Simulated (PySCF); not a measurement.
CH3BeCl (SMILES [CH3][Be][Cl]), singlet, at a GFN2-xTB geometry (such geometries of metal compounds can be far from the true shape).

The PySCF input:
```python
from pyscf import gto, scf, dft, tdscf

mol = gto.Mole()
mol.atom = '''
    Be    0.645452    0.463327   -0.737356
    Cl    1.705962    1.181133   -1.945682
    C    -0.390356   -0.268560    0.437761
    H    -0.933616   -1.133343    0.061778
    H    -1.161427    0.392170    0.828570
    H     0.132207   -0.633972    1.319566
'''
mol.basis = 'def2-svp'
mol.charge = 0
mol.spin = 0
mol.verbose = 3
mol.build()

mf = dft.RKS(mol)
mf.xc = 'lc_wpbe'
mf.kernel()
td = mf.TDA()
td.nstates = 5
td.kernel()
td.analyze()
```

**Question.** Predict the dipole moment from LC-WPBE/def2-SVP, TDA (PySCF).

**Answer.** 0.99 D

**Question.** Give the excitation energies found at the level LC-WPBE/def2-SVP, TDA.

**Answer.** 8.16, 8.16, 8.71, 8.73, 8.79 eV

**Question.** What number of basis functions does LC-WPBE/def2-SVP, TDA give?

**Answer.** 56

**Question.** Roughly what does it cost on one core?

**Answer.** roughly 30 core-seconds.
